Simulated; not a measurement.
Species: Ac57+. Configuration: [Ar] 3d10 4s2 4p2. All-electron calculation, scalar-relativistic Kohn-Sham, r2SCAN, spin-polarised, spherical densities, finite nucleus; open shells are filled with parallel spins first (spin-orbit coupling, left out, can overturn this in heavy ions); meta-GGA in the generalised Kohn-Sham scheme; Fermi nuclear charge, rms radius 5.6697 fm. Program: a radial shooting solver on a logarithmic mesh with Libxc functionals.

Unscreened Slater integrals over Kohn-Sham orbitals (eV). They are taken over the spin-up orbitals.

| integral | value |
|---|---|
| F0(4p,4p) | 77.742 |
| F2(4p,4p) | 40.250 |
| F0(4p,4s) | 79.080 |
| G1(4p,4s) | 53.000 |
| F0(4p,3d) | 98.121 |
| F2(4p,3d) | 29.050 |
| G1(4p,3d) | 9.3749 |
| G3(4p,3d) | 9.5697 |
| F0(4p,3p) | 96.452 |
| F2(4p,3p) | 30.959 |
| G0(4p,3p) | 8.4951 |
| G2(4p,3p) | 10.178 |
| F0(4s,4s) | 80.568 |
| F0(4s,3d) | 100.53 |
| G2(4s,3d) | 9.9007 |
| F0(4s,3p) | 98.776 |
| G1(4s,3p) | 10.274 |
| F0(3d,3d) | 175.60 |
| F2(3d,3d) | 90.152 |
| F4(3d,3d) | 58.169 |
| F0(3d,3p) | 164.28 |
| F2(3d,3p) | 79.006 |
| G1(3d,3p) | 85.747 |
| G3(3d,3p) | 56.944 |
| F0(3p,3p) | 157.81 |
| F2(3p,3p) | 78.730 |

Derived for the open shells (J is the average intra-shell exchange parameter used in DFT+U). 4p: J = F2/5 = 8.050 eV.

Cost: the calculation behind this needed 0.13 s on one thread (processor not recorded).
